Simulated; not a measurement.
Program: an electronic-structure code.

Input:

```yaml
crystal:
  lattice:
    - [6.770809, 0.0, 0.0]
    - [0.0, 6.770809, 0.0]
    - [0.0, 0.0, 6.770809]
  atoms:
    - { symbol: C, position: [0.40293101, 0.52784624, 0.90547185] }
    - { symbol: C, position: [0.48295847, 0.69911816, 0.7833858] }
    - { symbol: O, position: [0.67615941, 0.77281464, 0.83286444] }
    - { symbol: H, position: [0.70171627, 0.82777545, 0.96348611] }
    - { symbol: H, position: [0.49195262, 0.66980894, 0.62477233] }
    - { symbol: H, position: [0.39659864, 0.84136645, 0.79889478] }
    - { symbol: H, position: [0.25461611, 0.50572972, 0.87972077] }
    - { symbol: H, position: [0.50681861, 0.37891391, 0.91519863] }
    - { symbol: H, position: [0.40535395, 0.58058227, 1.06648315] }
    - { symbol: C, position: [0.63048376, 0.34936214, 0.37137841] }
    - { symbol: C, position: [0.45610492, 0.22492274, 0.32774434] }
    - { symbol: O, position: [0.49422079, 0.07306436, 0.17451697] }
    - { symbol: H, position: [0.37818806, 0.01349224, 0.11853486] }
    - { symbol: H, position: [0.40224796, 0.1624338, 0.47267949] }
    - { symbol: H, position: [0.33508881, 0.32706924, 0.27851063] }
    - { symbol: H, position: [0.58170958, 0.50723335, 0.36001203] }
    - { symbol: H, position: [0.69189359, 0.34270275, 0.51502671] }
    - { symbol: H, position: [0.75472658, 0.3352181, 0.2733667] }
    - { symbol: C, position: [0.0628874, 0.11210158, 0.7964549] }
    - { symbol: C, position: [-0.03082132, 0.27638651, 0.9016189] }
    - { symbol: O, position: [-0.14065165, 0.40301754, 0.77130017] }
    - { symbol: H, position: [-0.18567971, 0.52353029, 0.83874987] }
    - { symbol: H, position: [-0.13535619, 0.21062473, 1.00498998] }
    - { symbol: H, position: [0.07061041, 0.36910465, 0.99761029] }
    - { symbol: H, position: [0.0833633, -0.00494523, 0.89206501] }
    - { symbol: H, position: [-0.03782206, 0.06034623, 0.67255925] }
    - { symbol: H, position: [0.20687532, 0.17057345, 0.73272446] }
    - { symbol: C, position: [0.14319759, 0.74766284, 0.22006378] }
    - { symbol: C, position: [-0.02659397, 0.65355228, 0.3285375] }
    - { symbol: O, position: [0.00420726, 0.70354659, 0.51880691] }
    - { symbol: H, position: [-0.05045406, 0.61199534, 0.61612571] }
    - { symbol: H, position: [-0.15756512, 0.69271502, 0.24985484] }
    - { symbol: H, position: [-0.00053812, 0.48491207, 0.31163371] }
    - { symbol: H, position: [0.12187577, 0.74608152, 0.04802828] }
    - { symbol: H, position: [0.14461033, 0.91450814, 0.25199745] }
    - { symbol: H, position: [0.29012361, 0.6894821, 0.25898294] }
basis:
  ecutwfc: 420.0
kpoints:
  mp_grid: { grid: [1, 1, 1] }
hamiltonian:
  xc: pbesol
scf:
  occupations: { method: fermi_dirac, width: 0.02 }
  lower_state_search: "off"
  max_iter: 95
md:
  timestep: 0.5
  n_steps: 25
  ensemble: nvt_langevin
  temperature: 30000.0
  initial_velocities: maxwell_boltzmann
  seed: 395881
  friction: 0.05
```

Launched with:

```bash
$ dft run input.yaml --threads 1 --pin off --max-ram 3072MiB --backend cpu --events-out ev --progress --plain --runs-dir out
```

Problem. Is this a sound run?

Solution. The starting temperature is far beyond what bonds survive. The program accepted the input, but its numbers aren't properties of this system. All steps were run.

```
md step     0: t =     0.00 fs  T = 29166.7 K  F+E_penalty+E_count = -4593.04602831 eV  E_kin = 135.722999 eV  (9 SCF iters)
md step     1: t =     0.50 fs  T = 30149.9 K  F+E_penalty+E_count = -4589.71993346 eV  E_kin = 140.298164 eV  (10 SCF iters)
md step     2: t =     1.00 fs  T = 27378.0 K  F+E_penalty+E_count = -4578.57673727 eV  E_kin = 127.399507 eV  (10 SCF iters)
md step     3: t =     1.50 fs  T = 27105.9 K  F+E_penalty+E_count = -4570.72810225 eV  E_kin = 126.133430 eV  (10 SCF iters)
md step     4: t =     2.00 fs  T = 26485.6 K  F+E_penalty+E_count = -4567.33149692 eV  E_kin = 123.247228 eV  (11 SCF iters)
md step     5: t =     2.50 fs  T = 27299.0 K  F+E_penalty+E_count = -4561.63801579 eV  E_kin = 127.032109 eV  (11 SCF iters)
md step     6: t =     3.00 fs  T = 26496.2 K  F+E_penalty+E_count = -4556.26308013 eV  E_kin = 123.296391 eV  (14 SCF iters)
md step     7: t =     3.50 fs  T = 25723.5 K  F+E_penalty+E_count = -4553.09464264 eV  E_kin = 119.700743 eV  (20 SCF iters)
md step     8: t =     4.00 fs  T = 26281.6 K  F+E_penalty+E_count = -4550.96441004 eV  E_kin = 122.297962 eV  (17 SCF iters)
md step     9: t =     4.50 fs  T = 26225.7 K  F+E_penalty+E_count = -4548.88171487 eV  E_kin = 122.037700 eV  (17 SCF iters)
md step    10: t =     5.00 fs  T = 27251.2 K  F+E_penalty+E_count = -4546.72745855 eV  E_kin = 126.809412 eV  (28 SCF iters)
md step    11: t =     5.50 fs  T = 25178.0 K  F+E_penalty+E_count = -4543.67835009 eV  E_kin = 117.162417 eV  (23 SCF iters)
md step    12: t =     6.00 fs  T = 24541.8 K  F+E_penalty+E_count = -4541.07241941 eV  E_kin = 114.201640 eV  (17 SCF iters)
md step    13: t =     6.50 fs  T = 26591.8 K  F+E_penalty+E_count = -4543.02152423 eV  E_kin = 123.741313 eV  (16 SCF iters)
md step    14: t =     7.00 fs  T = 24216.2 K  F+E_penalty+E_count = -4543.67810576 eV  E_kin = 112.686752 eV  (17 SCF iters)
md step    15: t =     7.50 fs  T = 23559.3 K  F+E_penalty+E_count = -4541.38183668 eV  E_kin = 109.629853 eV  (16 SCF iters)
md step    16: t =     8.00 fs  T = 22896.6 K  F+E_penalty+E_count = -4540.74065469 eV  E_kin = 106.546222 eV  (15 SCF iters)
md step    17: t =     8.50 fs  T = 22737.6 K  F+E_penalty+E_count = -4542.46462275 eV  E_kin = 105.806388 eV  (26 SCF iters)
md step    18: t =     9.00 fs  T = 22093.0 K  F+E_penalty+E_count = -4542.82767140 eV  E_kin = 102.806496 eV  (31 SCF iters)
md step    19: t =     9.50 fs  T = 22035.7 K  F+E_penalty+E_count = -4542.87631254 eV  E_kin = 102.540244 eV  (25 SCF iters)
md step    20: t =    10.00 fs  T = 23932.2 K  F+E_penalty+E_count = -4543.06646799 eV  E_kin = 111.365083 eV  (17 SCF iters)
md step    21: t =    10.50 fs  T = 25124.7 K  F+E_penalty+E_count = -4543.19907797 eV  E_kin = 116.914426 eV  (14 SCF iters)
md step    22: t =    11.00 fs  T = 24651.0 K  F+E_penalty+E_count = -4543.06996973 eV  E_kin = 114.710023 eV  (13 SCF iters)
md step    23: t =    11.50 fs  T = 23709.0 K  F+E_penalty+E_count = -4542.58305071 eV  E_kin = 110.326514 eV  (15 SCF iters)
md step    24: t =    12.00 fs  T = 25295.3 K  F+E_penalty+E_count = -4541.16429741 eV  E_kin = 117.707920 eV  (15 SCF iters)
md step    25: t =    12.50 fs  T = 25415.9 K  F+E_penalty+E_count = -4538.49437105 eV  E_kin = 118.269241 eV  (18 SCF iters)
```

The PBEsol dynamics run behind this (36 atoms in its input) took 89 s (wall time) on one thread of Arm Neoverse V2, with a peak memory of 0.38 GiB. The host was shared, and the program was a development build.
